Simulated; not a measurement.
F2Mn (SMILES [F][Mn][F]), sextet, at a GFN2-xTB geometry (such geometries of metal compounds can be far from the true shape).

The input:
Input:
```yaml
crystal:
  periodic: [false, false, false]
  atoms:
    - {symbol: Mn, position_ang: [0.00978932, 0.00026683, -0.00171777]}
    - {symbol: F, position_ang: [-0.24180904, 1.28198867, -1.09896899]}
    - {symbol: F, position_ang: [0.21461649, -1.28272985, 1.10374058]}
basis:
  gaussian:
    orbitals: STO-3G
hamiltonian:
  xc: pbe0
magnetization: {spin_polarized: true, initial_magnetization: 5}
```

### Question
Estimate the number of basis functions that PBE0/STO-3G returns for this input.

### Answer
28

### Question
Give the <S^2> at the level PBE0/STO-3G.

### Answer
8.773

### Question
Give the total energy at the level PBE0/STO-3G.

### Answer
-1335.1662 Eh
